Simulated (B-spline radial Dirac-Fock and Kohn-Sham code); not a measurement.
Photoemission from Cf at 5960 eV, detector at θ = 54.7°, φ = 0°

System: the Cf atom in the configuration 1s2 2s2 2p6 3s2 3p6 3d10 4s2 4p6 4d10 4f14 5s2 5p6 5d10 5f10 6s2 6p6 7s2. Method: Dirac-Hartree-Slater photoionisation with a Latter tail; cross sections with all multipoles, angular parameters from the dipole term and its interference with E2. Computed with an atomic code on a B-spline grid. Thresholds are tabulated edges, those marked * orbital energies of the model. For linearly polarised light dσ/dΩ = σ/(4π) [1 + β P₂(cos θ) + (δ + γ cos²θ) sin θ cos φ], with θ from the polarisation vector and φ the angle between the beam and the projection of the electron momentum on the plane normal to the polarisation. The dipole factor is 1 + βP₂ and the non-dipole term is the rest of the bracket. Open shells are filled statistically over j.

Input file task.json (cfg lists n, l and occupation; rrms is the nuclear radius in fm):

```json
{"items": [{
  "Z": 98,
  "q": 0,
  "cfg": [[1, 0, 2], [2, 0, 2], [2, 1, 6], [3, 0, 2], [3, 1, 6], [3, 2, 10], [4, 0, 2], [4, 1, 6], [4, 2, 10], [4, 3, 14], [5, 0, 2], [5, 1, 6], [5, 2, 10], [5, 3, 10], [6, 0, 2], [6, 1, 6], [7, 0, 2]],
  "A": 251,
  "rrms": 5.8435,
  "do": "xps",
  "hv": [113.0, 192.0, 200, 216.0, 223.0, 250.0, 270.0, 300, 486.0, 870.0, 963.0, 1150.0, 1253.6, 1486.9, 1850.0, 2510.0, 2800.0, 3440.0, 4000, 5414.7, 5960.0, 6000, 6390.0, 7050.0, 7530.0, 7670.0, 9251.7, 10500.0, 11400.0, 12900.0],
  "edges": {"K": 134939.0, "L1": 26010.0, "L2": 25108.0, "L3": 19907.0, "M1": 6761.0, "M2": 6345.0, "M3": 5116.0, "M4": 4484.0, "M5": 4247.0, "N1": 1813.0, "N2": 1620.0, "N3": 1292.0, "N4": 991.0, "N5": 930.0, "N6": 538.0, "N7": 520.0, "O1": 416.0, "O2": 341.0, "O3": 245.0, "O4": 137.0, "O5": 122.0}
}]}
```

Launch: `python xray2_run.py task.json out`

```csv
subshell,threshold (eV),σ (kb),β,γ,δ,dipole factor,non-dipole term,dσ/dΩ (kb/sr)
3p3/2,5116.0,47.0,1.03,0.33,0.079,1.001,+0.156,4.33
3d3/2,4484.0,68.7,0.91,-0.33,0.022,1.001,-0.071,5.08
3d5/2,4247.0,91.1,1.10,-0.23,0.028,1.001,-0.040,6.97
4s,1813.0,4.29,1.68,0.57,-0.006,1.001,+0.150,0.393
4p1/2,1620.0,5.60,1.66,0.11,-0.015,1.001,+0.018,0.454
4p3/2,1292.0,13.1,1.64,-0.05,0.006,1.001,-0.009,1.04
4d3/2,991.0,12.9,1.40,0.23,0.065,1.001,+0.116,1.15
4d5/2,930.0,17.1,1.36,0.35,0.057,1.001,+0.142,1.56
4f5/2,538.0,5.20,1.03,0.98,0.215,1.001,+0.443,0.597
4f7/2,520.0,6.31,0.99,1.02,0.219,1.001,+0.456,0.731
5s,416.0,1.28,1.71,0.35,-0.007,1.002,+0.091,0.111
5p1/2,341.0,1.55,1.72,0.03,-0.016,1.002,-0.005,0.123
5p3/2,245.0,3.35,1.70,-0.05,0.009,1.001,-0.007,0.265
5d3/2,137.0,2.67,1.45,0.33,0.063,1.001,+0.140,0.242
5d5/2,122.0,3.47,1.38,0.44,0.056,1.001,+0.166,0.322
5f5/2,10.08*,0.429,1.03,1.01,0.207,1.001,+0.444,0.0493
5f7/2,8.26*,0.504,0.98,1.04,0.211,1.001,+0.456,0.0585
6s,60.34*,0.263,1.72,0.31,-0.007,1.002,+0.079,0.0226
6p1/2,38.23*,0.267,1.73,0.02,-0.015,1.002,-0.007,0.0211
6p3/2,24.49*,0.493,1.71,-0.05,0.009,1.002,-0.006,0.0391
7s,5.49*,0.0205,1.72,0.30,-0.007,1.002,+0.077,0.00176
```
